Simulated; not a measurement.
Correlation energies from several functionals, in hartree. Species: P4+ [Ne] 3s1; Tc2+ [Kr] 4d5. Method: non-relativistic Kohn-Sham, exchange-only B88, spin-polarised, spherical densities, point nucleus; computed with a radial shooting solver on a logarithmic mesh with Libxc functionals. Every spin shell is full or empty, so the densities are truly spherical. Functionals are evaluated on that one density, not self-consistently.

functional       P4+     Tc2+
PW92        -0.93624  -3.8577
VWN5        -0.94105  -3.8757
PZ          -0.93338  -3.8497
Wigner      -0.55031  -2.0893
PBE         -0.40674  -2.1049
PBEsol      -0.48248  -2.3921
LYP         -0.46516  -2.0249
P86         -0.46361  -2.3837
PW91        -0.45485  -2.2820
OP (B88)    -0.45194  -1.9590
revTPSS     -0.41738  -2.1309
B95         -0.49658  -2.5481

Time and hardware: of two timed runs behind this, the shorter took 0.16 s of wall time and the longer 0.29 s, on one thread (processor not recorded).
